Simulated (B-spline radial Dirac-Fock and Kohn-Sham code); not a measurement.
## X-ray scattering factor of Es⁸⁸⁺

System: einsteinium as Es⁸⁸⁺, [Ne] 3s1.

Input file task.json (cfg lists n, l and occupation; rrms is the nuclear radius in fm):

```json
{"items": [{
  "Z": 99,
  "q": 88,
  "cfg": [[1, 0, 2], [2, 0, 2], [2, 1, 6], [3, 0, 1]],
  "A": 252,
  "rrms": 5.8505,
  "do": ["scatter"],
  "s": [0.0, 0.04, 0.05, 0.07, 0.09, 0.11, 0.14, 0.18, 0.23, 0.3, 0.38, 0.48, 0.61, 0.78, 1.0, 1.27, 1.63, 2.07, 2.64, 3.37, 4.3, 5.48, 6.98],
  "pz": [0, 0.1, 0.2, 0.3, 0.4, 0.5, 0.6, 0.8, 1.0, 1.2, 1.4, 1.6, 1.8, 2.0, 2.5, 3.0, 4.0, 5.0, 7.0, 10.0, 15.0, 20.0, 30.0, 40.0, 60.0, 100.0],
  "hv_scatter": [2000, 5000, 10000, 17479.3, 20000, 100000, 500000, 1000000]
}]}
```

Launch: `python xray_run.py task.json out`

These are calculated numbers from an atomic code on a B-spline grid; the model is Dirac-Fock orbitals of the configuration average with a finite nucleus. f₀ is the Fourier transform of the spherical electron density, S the Waller-Hartree incoherent function, and s = sin θ/λ. The electron scattering factor follows from the Mott-Bethe formula f_e = 0.023934 Å⁻¹·(Z − f₀)/s².

```csv
s (Å⁻¹),f₀,S,f_e (Å)
0,11.000,0.000,–
0.04,11.000,0.001,1316.377
0.05,10.999,0.001,842.484
0.07,10.999,0.002,429.842
0.09,10.998,0.004,260.031
0.11,10.996,0.005,174.073
0.14,10.994,0.009,107.466
0.18,10.990,0.014,65.013
0.23,10.984,0.024,39.822
0.3,10.974,0.040,23.409
0.38,10.958,0.064,14.593
0.48,10.932,0.101,9.148
0.61,10.891,0.162,5.667
0.78,10.824,0.260,3.469
1,10.714,0.416,2.113
1.27,10.547,0.643,1.313
1.63,10.276,0.991,0.799
2.07,9.885,1.453,0.498
2.64,9.311,2.065,0.308
3.37,8.523,2.826,0.191
4.3,7.524,3.751,0.118
5.48,6.349,4.859,0.074
6.98,5.056,6.102,0.046
```

f₀ starts at the number of electrons, 11, and has fallen to half at s ≈ 6.46 Å⁻¹. The sum of ⟨r²⟩ over the electrons is 0.04006 bohr². For an ion f_e diverges as s goes to zero, because of the net charge.
